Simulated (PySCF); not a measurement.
# TDDFT excited states: C2H10OSSi3

Compound: C2H10OSSi3.
SMILES: `O=CCS[SiH2][SiH2][SiH3]`

Theory: TDDFT wB97X-D/def2-SVPD, vertical, gas phase, core orbitals frozen in the response (PySCF). The structure is a single GFN2-xTB conformer in the gas phase; no vibrational or solvent corrections. Torsions of this conformer, `[O:1]=[CH:2][CH2:3][S:4][SiH2:5][SiH2:6][SiH3:7]`: O1–C2–C3–S4 -95°, C2–C3–S4–Si5 73°, C3–S4–Si5–Si6 167°, S4–Si5–Si6–Si7 177°.

Question: List the vertical singlet excitations with oscillator strengths and describe the spectrum.

Answer: 

| state | E (eV) | ν̃ (cm⁻¹) | f | \|μ\| (D) | main configurations (H = HOMO, L = LUMO) |
| --- | --- | --- | --- | --- | --- |
| S1 | 4.31 | 34750 | 0.0094 | 0.76 | H→L (37%), H-1→L (29%), H-1→L+1 (11%) |
| S2 | 5.19 | 41860 | 0.030 | 1.24 | H→L (48%), H-1→L (35%) |
| S3 | 5.76 | 46430 | 0.0027 | 0.35 | H→L+1 (70%) |
| S4 | 6.34 | 51150 | 0.021 | 0.94 | H→L+4 (57%) |
| S5 | 6.65 | 53660 | 0.106 | 2.05 | H-2→L (51%), H-3→L (14%) |
| S6 | 6.74 | 54380 | 0.034 | 1.15 | H→L+2 (61%) |
| S7 | 6.79 | 54730 | 0.075 | 1.71 | H-3→L (39%), H-2→L+1 (19%), H-1→L+1 (16%) |
| S8 | 7.05 | 56830 | 0.0065 | 0.49 | H→L+3 (49%), H→L+5 (23%) |

Triplets, Tamm–Dancoff:

```json
{"state": "T1", "E (eV)": "3.76", "λ (nm)": "329.6", "main configurations (H = HOMO, L = LUMO)": "H→L (36%), H-1→L (28%), H-1→L+1 (11%)"}
{"state": "T2", "E (eV)": "4.71", "λ (nm)": "263.4", "main configurations (H = HOMO, L = LUMO)": "H→L (46%), H-1→L (32%)"}
{"state": "T3", "E (eV)": "5.44", "λ (nm)": "227.8", "main configurations (H = HOMO, L = LUMO)": "H→L+1 (67%), H→L (8%)"}
```

The lowest singlet lies at 4.31 eV (288 nm, ultraviolet) and is weak; its leading configuration is HOMO→LUMO (37%). The most intense listed level is S5 at 6.65 eV (186 nm, f = 0.106), 2.34 eV above S1. Löwdin shares by element: HOMO sulfur 54%, oxygen 13%, carbon 10% or more, silicon 7% or more (atoms not listed hold the other 16%); LUMO carbon 21% or more, sulfur 16%, oxygen 16%, silicon 10% or more (atoms not listed hold the other 36%). The oscillator strengths of these states sum to 0.286; summed over the whole spectrum of an exact calculation they would give the number of electrons, 88 (Thomas–Reiche–Kuhn). Weighted by f, the mean energy of these states is 6.44 eV. The listed states span 2.74 eV, and the widest gap between neighbours is 0.88 eV (S1 to S2). Only the lowest 8 singlets were computed, as vertical energies without vibronic structure.

Time: 2.2 min of wall time (grids of density and orbitals included); peak memory 1.1 GiB. Hardware: one thread, Arm Neoverse N1 (aarch64), on a shared host.
